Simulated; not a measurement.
Reaction (substitution at a C–Si bond): `F[SiH2]C[SiH](F)F` + CH₃OH → `COC[SiH2]F` + `F[SiH2]F`

Isolated molecules relaxed with PBE0-D4/def2-TZVP; ΔE leaves out vibrations. CCSD(T)/CBS adds triple-zeta CCSD(T) − MP2 to the extrapolated MP2 energy (def2 sets, frozen cores). This one scheme is used for every species. Functionals use def2-TZVPP. B3LYP here is the variant with VWN-RPA as its local correlation; programs differ in this. One conformer a species, not always the lowest.

`F[SiH2]C[SiH](F)F`:

Z-matrix (Å, degrees):
```
Si
C 1 1.863
F 1 1.602 2 108.2
H 1 1.481 2 111.1 3 117.9
H 1 1.481 2 111.1 3 -117.9
Si 2 1.841 1 117.4 3 -180.0
H 2 1.097 1 108.2 3 57.9
H 2 1.097 1 108.2 3 -57.8
F 6 1.589 2 109.6 1 -58.4
F 6 1.589 2 109.5 1 58.7
H 6 1.476 2 114.7 1 -179.8
```

CH₃OH:

Cartesian coordinates in Å:
```
C -0.133 -0.082 0.320
O 0.838 0.328 -0.615
H 0.345 -0.075 1.301
H -0.498 -1.098 0.127
H -0.993 0.599 0.355
H 0.440 0.327 -1.488
```

`COC[SiH2]F`:

Cartesian coordinates in Å:
```
C -0.852 -1.380 -0.751
O -0.385 -1.089 0.538
C 0.731 -0.222 0.540
Si 0.294 1.606 0.405
F -0.471 2.060 1.736
H -1.171 -0.478 -1.291
H -0.079 -1.885 -1.349
H -1.708 -2.045 -0.643
H 1.454 -0.500 -0.244
H 1.246 -0.370 1.496
H -0.603 1.901 -0.739
H 1.544 2.402 0.302
```

`F[SiH2]F`:

```xyz
5

F     1.384   -0.526    0.472
Si   -0.032   -0.026   -0.035
F    -0.340    1.363    0.665
H     0.042    0.190   -1.492
H    -1.053   -1.001    0.390
```

| level | ΔE (kJ/mol) |
| --- | --- |
| B3LYP-D4 | 117.9 |
| ωB97M-V | 125.5 |
| r2SCAN | 125.9 |
| MP2/def2-QZVPP | 131.2 |

**Question.** What does CCSD(T)/CBS give? (An estimate is asked.)

**Answer.** The program gave: +127.0 kJ/mol. The listed levels differ from it by -9.1, -1.5, -1.1, 4.2 kJ/mol.

Largest T1 diagnostic among the species: 0.012.

From PBE to PBE0 (25 % exact exchange), in def2-TZVPP and without D4, ΔE moves by +6.1 kJ/mol. In def2-TZVPP, CCSD(T) changes the Hartree–Fock value by +6.5 kJ/mol (the triples alone add −0.4 kJ/mol) and MP2 changes it by +12.5 kJ/mol.

CCSD(T)/CBS has its own doubt, a few kJ/mol and more with outer-core shells, so smaller differences from it don't rank the levels.

Wall-clock times of runs on species here (5 to 12 atoms): PBE0-D4/def2-TZVPP single point (4 runs), 0.6 to 3.1 s each on 2 to 4 threads; B97M-V/def2-TZVPP single point (3 runs), 1.9 to 7.5 s each on 2 to 4 threads; wB97M-V/def2-TZVPP single point (4 runs), 2 to 11 s each on 2 to 4 threads; MP2/def2-QZVPP single point (2 runs), 19 to 20 s each on 4 threads; PBE0-D4/def2-TZVP vibrational analysis (3 runs), 4.1 s to 2.6 min each on 2 to 4 threads; CCSD(T)/def2-TZVPP single point (4 runs), 1.7 s to 3 min each on 2 to 4 threads. They ran on various Arm Neoverse and Intel Xeon processors (where recorded). Some hosts were shared, and the program was a development build.
